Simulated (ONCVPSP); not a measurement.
# Building the ONCV potential for Mg (Z = 12) (PBE, scalar-relativistic).

magnesium (Mg), optimised norm-conserving Vanderbilt (ONCV), made with ONCVPSP 4.0.1 (PBE, scalar-relativistic). Core [He], reference 2s2 2p6 3s2. Waves: 2s+3s: rc 1.10 bohr, ncon 3, nbas 8, qcut 13.7 1/bohr, 2 projectors; 2p: rc 1.15 bohr, ncon 4, nbas 7, qcut 10.1 1/bohr, 1 projector. Local part: polynomial inside 0.75 bohr (lpopt 5, dvloc0 -1 Ha). Core correction: polynomial model core, fcfact 0.75.

All-electron outer shells of the reference configuration (PBE, scalar-relativistic, ld1.x):

| shell | level (eV) | outermost node (bohr) | outermost maximum (bohr) |
| --- | --- | --- | --- |
| 1s | -1259.65 | – | 0.09 |
| 2s | -79.85 | 0.18 | 0.54 |
| 2p | -46.61 | – | 0.48 |
| 3s | -4.70 | 0.90 | 2.56 |

(1) Estimate the cutoffs (Ha) at which the residual kinetic energy of the hardest occupied pseudo-wave falls to 1 and 0.1 mHa per electron.

(2) Does the potential have ghost states?

(3) Tests: 2s2 2p6 3s1; 2s2 2p6 3s0; 2s2 2p6 3s1.5; 2s1 2p6 3s2. Which has the largest error in its energy relative to the reference configuration, and how large is it?

Answers

(1) 49 Ha and 102 Ha.

(2) No bound ghost flagged; no localised positive-energy state flagged.

(3) 2s1 2p6 3s2, with -400 meV (all-electron minus pseudo) on +91.47 eV.

Time and hardware: the ONCVPSP run behind this needed 2.4 s of wall time on one thread (processor not recorded).
